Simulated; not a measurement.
The multiplicity was assumed; other spin states weren't computed.

H16N4NiO2 (charge +2) (charge 2, multiplicity 3)

Computed with PBE-D3(BJ)/def2-TZVP // PBE-D3(BJ)/def2-SVP.

```json
{
  "highest_occupied_spin_orbital": "-12.93 eV",
  "charge on the central atom (Mulliken)": "0.48 e",
  "total_energy": "-1886.5136 Ha",
  "cost": "about 40 core-seconds (a rough figure)"
}
```

Bonds (Å): Ni1–N2 2.131, Ni1–N6 2.131, Ni1–N10 2.132, Ni1–N14 2.132, Ni1–O18 2.170, Ni1–O21 2.170, N2–H3 1.033, N2–H4 1.033, N2–H5 1.033, N6–H7 1.033, N6–H8 1.033, N6–H9 1.033, N10–H11 1.033, N10–H12 1.033, N10–H13 1.033, N14–H15 1.033, N14–H16 1.033, N14–H17 1.033, O18–H19 0.978, O18–H20 0.978, O21–H22 0.978, O21–H23 0.978. Angles (°): N2–Ni1–N6 177.3, N2–Ni1–N10 90.1, N2–Ni1–N14 89.9, N2–Ni1–O18 91.4, N2–Ni1–O21 88.5, N6–Ni1–N10 89.9, N6–Ni1–N14 90.2, N6–Ni1–O18 91.3, N6–Ni1–O21 88.7, N10–Ni1–N14 177.3, N10–Ni1–O18 88.6, N10–Ni1–O21 91.4, N14–Ni1–O18 88.7, N14–Ni1–O21 91.3, O18–Ni1–O21 179.9, Ni1–N2–H3 117.0, Ni1–N2–H4 116.9, Ni1–N2–H5 107.7, H3–N2–H4 104.3, H3–N2–H5 104.9, H4–N2–H5 104.9, Ni1–N6–H7 116.9, Ni1–N6–H8 116.8, Ni1–N6–H9 107.9, H7–N6–H8 104.3, H7–N6–H9 104.8, H8–N6–H9 104.9, Ni1–N10–H11 107.8, Ni1–N10–H12 116.9, Ni1–N10–H13 116.9, H11–N10–H12 104.9, H11–N10–H13 104.9, H12–N10–H13 104.3, Ni1–N14–H15 116.8, Ni1–N14–H16 107.9, Ni1–N14–H17 116.9, H15–N14–H16 104.9, H15–N14–H17 104.3, H16–N14–H17 104.8, Ni1–O18–H19 127.5, Ni1–O18–H20 127.6, H19–O18–H20 104.9, Ni1–O21–H22 127.5, Ni1–O21–H23 127.5, H22–O21–H23 104.9.
Charge +2, spin multiplicity 3.
